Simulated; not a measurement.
Reactions of CH7FOSi2, SMILES `O[SiH](F)C[SiH3]`.

Computed with an electronic-structure code on PBE0-D4/def2-TZVP structures; ΔE is electronic, products minus reactants. CBS: MP2 limit from def2 TZ/QZ plus the TZ coupled-cluster correction, frozen cores. This one scheme is used for every species, atoms too. Functionals use def2-TZVPP. No spin–orbit coupling; open shells (•) take unrestricted orbitals. Spin–orbit coupling would lower the free atoms: a little for C, F, O, Si. def2 core potentials past Kr. For Br, Ga, Sb outer-core shells are correlated without core-valence functions, so the limit isn't a true one: a few kJ/mol of doubt a bond, and 10 to 20 or more in all where bonds break to atoms. Scalar relativity is left out up to krypton. Each species was taken in one conformer, which may not be the lowest.

```json
{"reaction": "`O[SiH](F)C[SiH3]` → `O[SiH2][SiH2]CF`", "ωB97X-V (kJ/mol)": "284"}
{"reaction": "`O[SiH](F)C[SiH3]` + `[SiH3]Br` → `O[SiH](F)[SiH2]Br` + `C[SiH3]`", "ωB97X-V (kJ/mol)": "20"}
{"reaction": "`O[SiH](F)C[SiH3]` → `[CH2]` (triplet) + `O[SiH](F)[SiH3]`", "ωB97X-V (kJ/mol)": "507"}
{"reaction": "`O[SiH](F)C[SiH3]` + `B[SiH2][SiH3]` → `B[SiH2][SiH2][SiH3]` + `C[SiH](O)F`", "ωB97X-V (kJ/mol)": "-7"}
{"reaction": "`O[SiH](F)C[SiH3]` + `[NH2][SbH2]` → `[SiH3][NH][SbH2]` + `C[SiH](O)F`", "ωB97X-V (kJ/mol)": "-54"}
{"reaction": "`O[SiH](F)C[SiH3]` + HCl → `F[SiH](Cl)C[SiH3]` + H₂O", "ωB97X-V (kJ/mol)": "4"}
{"reaction": "`O[SiH](F)C[SiH3]` + `[OH][Ga]([OH])[OH]` → `[OH][Ga]([OH])[O][SiH3]` + `C[SiH](O)F`", "ωB97X-V (kJ/mol)": "-96"}
{"reaction": "`O[SiH](F)C[SiH3]` → `C[SiH](F)[SiH2]O`", "ωB97X-V (kJ/mol)": "46"}
{"reaction": "`O[SiH](F)C[SiH3]` + `C[SiH](O)O` → `C[Si@H](O)O[Si@@H](O)F` + `C[SiH3]`", "ωB97X-V (kJ/mol)": "-132"}
{"reaction": "`O[SiH](F)C[SiH3]` → C• + F• + 7 H• + O• + 2 Si•", "ωB97X-V (kJ/mol)": "4382"}
```

(1) Give the CCSD(T)/CBS values in the same order. (An estimate is asked.)

Largest T1 diagnostic: 0.014, for `B[SiH2][SiH2][SiH3]`.

Answers

(1) The calculation gave: 299, 22, 502, -7, -56, 2, -97, 50, -133, 4382 kJ/mol.

Wall-clock times of runs on species here (2 to 14 atoms): PBE0-D4/def2-TZVPP single point (20 runs), 0.2 to 10 s each on 2 to 4 threads, plus one NVIDIA H100 GPU for one of the runs; wB97X-V/def2-TZVPP single point (20 runs), 0.5 to 20 s each on 2 to 4 threads, plus one NVIDIA H100 GPU for one of the runs; CCSD(T)/def2-TZVPP single point (20 runs), 0.25 s to 7.3 min each on 2 to 4 threads, plus one NVIDIA H100 GPU for 3 of the runs; PBE0-D4/def2-TZVP vibrational analysis (15 runs), 0.8 s to 11 min each on 2 to 4 threads. They ran on various AMD EPYC, Arm Neoverse and Intel Xeon processors (where recorded). Some hosts and some GPUs were shared, and the program was a development build.
